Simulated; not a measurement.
The gradient vanishes at this geometry of MoS2 (point group Cs).

```xyz
3

Mo    -0.5857     0.0000    -1.1661
S      1.1947     0.0000     0.0446
S     -0.6090     0.0000     1.1214
```
Charge 0, spin multiplicity 1.

Question: Minimum or saddle, according to PBE/def2-TZVP with def2 ECPs, restricted?

Answer: Minimum. Modes (cm⁻¹): 130, 367, 543. Another start of this set ends 56.4 kcal/mol lower at this level (a bent chain S–Mo–S; C2v). Spin–orbit coupling is left out, which matters for heavy atoms. The multiplicity was held at 1; other spin states were not compared, and one may lie lower.
